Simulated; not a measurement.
Q: Charge is removed step by step from the 4s1/2 level of neutral tantalum, starting from [Xe] 4f14 5d3 6s2. Code: a radial shooting solver on a logarithmic mesh with Libxc functionals. Model: Dirac Kohn-Sham, PBEsol, spin-unpolarised, spherical densities, point nucleus; open shells fill j = l - 1/2 first. At the starting occupation the eigenvalue is -538.48 eV. Estimate the energy to remove one whole electron from this level, the eigenvalue at the end, and how far E(n) bends from a straight line.

A: Delta-SCF 549.53 eV; final eigenvalue -561.21 eV; the deviation from the straight line is -2.845 eV at 0.5 electron removed, the largest on the grid computed. Slater's transition state (half an electron removed) gives 549.37 eV. Integrating minus the eigenvalue over the occupation (Janak's theorem) gives 549.53 eV. The mean slope of the eigenvalue, de/dn, is 22.7 eV per electron.

Timing: 5 timed runs behind this took 0.26 to 0.27 s of wall time each (median 0.26 s), on one thread (processor not recorded).
